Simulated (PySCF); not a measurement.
**Polarisability and C₆ of Fr(74+) (francium, charge +74)**

[Ne] 3s2 3p1, 2P determinant. Calculation: PySCF 2.14, in an even-tempered Gaussian basis (17 s from 24 bohr⁻², ratio 2.5; 12 p from 31 bohr⁻², ratio 2.5; 4 d from 120 bohr⁻², ratio 2.7; 4 f from 180 bohr⁻², ratio 2.7); the spin-free X2C one-electron Hamiltonian (Gaussian nucleus). Coupled (time-dependent) response in atomic units; α is the mean over directions.

```
method  mean α (bohr³)                     α xx, yy, zz  C₆ (like pair)      S(−4)
   UHF       0.0008806    0.001008, 0.0006262, 0.001008       2.041e-05  8.576e-07
  PBE0       0.0008714  0.0009973, 0.0006198, 0.0009973       2.008e-05  8.434e-07
```

S(−4) is the Cauchy moment in α(ω) = α(0) + S(−4) ω² + …

Spin-orbit coupling is absent.

α(iu) at UHF:

```csv
u (hartree),α(iu) (bohr³)
0,0.0008806
4.00,0.0008671
8.00,0.0008292
16.0,0.0007077
24.0,0.0005729
32.0,0.0004567
40.0,0.0003664
60.0,0.0002273
80.0,0.0001575
120,9.523e-05
200,5.409e-05
```

A single London oscillator, α(iu) = α/(1 + u²/ω²), gives C₆ = (3/4) ω α². Matching the computed C₆ needs ω = 4 × 2.041e-05 / (3 × 0.0008806²) = 35.1 hartree.

For an ion, C₆ is the dispersion term alone; charge-induced terms of lower order in 1/R come first.

The components differ because the open shell of this determinant is not spherical; for a pure term their mean is the scalar polarisability.

Spin-orbit coupling, absent here, splits the open shell strongly.
